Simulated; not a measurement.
Values are calculated unless marked as measured or tabulated.
Species: Pd I. Configuration: [Kr] 4d9 5p1 (not the ground configuration).

Code: a radial shooting solver on a logarithmic mesh with Libxc functionals. Model: scalar-relativistic Kohn-Sham, exchange-only r2SCAN, spin-polarised, spherical densities, finite nucleus; open shells are filled with parallel spins first (spin-orbit coupling, left out, can overturn this in heavy ions); meta-GGA in the generalised Kohn-Sham scheme; Fermi nuclear charge, rms radius 4.5318 fm.

Energy parts (hartree):
total: -5043.91091
kinetic: 5234.06044
electron-nucleus: -12184.22770
Hartree: 2048.02013
exchange: -141.76378

Orbitals (lengths in bohr, moments of r in powers of bohr; r(max) is where P^2 peaks):
orbital  occ.  eigenvalue (hartree)   r(max)      <r^4>      <r>   <1/r>
1s up       1             -890.0691  0.02066  4.893e-06  0.03186   48.23
1s down     1             -890.0690  0.02066  4.893e-06  0.03186   48.23
2s up       1             -130.6212   0.1167  0.0008753   0.1383   10.96
2s down     1             -130.6127   0.1167  0.0008752   0.1383   10.96
2p up       3             -117.0155  0.09342  0.0006286   0.1206   10.58
2p down     3             -117.0090  0.09342  0.0006285   0.1206   10.58
3s up       1             -23.91232   0.3412    0.04120   0.3783   3.841
3s down     1             -23.90982   0.3412    0.04119   0.3783   3.840
3p up       3             -19.39612   0.3347    0.04449   0.3780   3.652
3p down     3             -19.39263   0.3347    0.04446   0.3780   3.652
3d up       5             -12.24183   0.2830    0.04399   0.3576   3.418
3d down     5             -12.23491   0.2831    0.04394   0.3576   3.417
4s up       1              -3.42352   0.8548      1.582   0.9506   1.442
4s down     1              -3.38753   0.8539      1.577   0.9498   1.444
4p up       3              -2.12991   0.9124      2.479    1.044   1.293
4p down     3              -2.09201   0.9114      2.470    1.043   1.295
4d up       5              -0.30517    1.088      16.71    1.476  0.9257
4d down     4              -0.26490    1.087      15.80    1.470  0.9279
5p up       1              -0.05560    3.917       1774    5.099  0.2486

The highest occupied level is 5p up at -1.513 eV. Spin moment in Bohr magnetons: 2.

Time and hardware: the calculation behind this took 0.27 s of wall time on one thread (processor not recorded).
